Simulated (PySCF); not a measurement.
**SMILES B[Si@@H]1C[C@H]1CF, C₃H₈BFSi**

Geometry:
| atom | x (Å) | y (Å) | z (Å) |
| --- | --- | --- | --- |
| B1 | 2.666 | 0.018 | -0.370 |
| Si2 | 0.882 | -0.641 | -0.399 |
| C3 | -0.525 | 0.432 | -1.149 |
| C4 | -0.524 | 0.459 | 0.347 |
| C5 | -1.669 | -0.191 | 1.059 |
| F6 | -1.297 | -0.597 | 2.326 |
| H7 | 2.900 | 1.164 | -0.382 |
| H8 | 3.576 | -0.718 | -0.344 |
| H9 | 0.380 | -2.021 | -0.392 |
| H10 | -1.361 | -0.068 | -1.616 |
| H11 | -0.277 | 1.360 | -1.643 |
| H12 | -0.226 | 1.395 | 0.804 |
| H13 | -2.011 | -1.089 | 0.535 |
| H14 | -2.513 | 0.497 | 1.202 |

Level of theory: PySCF, TDDFT B3LYP/def2-SVPD circular dichroism and optical rotation, one conformer, gas phase. Geometry: GFN2-xTB.

The molecule is flexible and this is one conformer; a measurement averages over conformers.

(1) Draw the ECD and absorption spectra from the lowest 8 states, each a Gaussian of half-width 0.2 eV at 1/e height.

## Answers

(1) 
```csv
E (eV),λ (nm),Δε (L mol⁻¹ cm⁻¹),ε (L mol⁻¹ cm⁻¹)
3.40,365,0.00,38.8
3.55,350,0.00,940
3.70,335,-0.03,7390
3.85,322,-0.08,18900
4.00,310,-0.07,15600
4.15,299,-0.06,4220
4.30,289,-0.59,433
4.45,279,-2.61,302
4.60,270,-3.79,423
4.75,261,-1.83,207
4.90,253,-0.72,102
5.05,246,-1.35,214
5.20,239,-1.29,205
5.35,232,-0.60,66.1
5.50,226,-2.63,32.9
5.65,220,-10.49,117
5.80,214,-11.17,237
5.95,209,+6.59,508
6.10,203,+20.35,1230
6.25,199,+19.76,2230
```
Δε uses R in velocity form, ε uses f in length form. Only the states computed contribute, so the short-wavelength end is incomplete.

Run time: a run of the PySCF calculation behind this (14 atoms in its input) took 39 s of wall time on one thread of Arm Neoverse V1, with a peak memory of 0.82 GiB. The host was shared with other jobs.
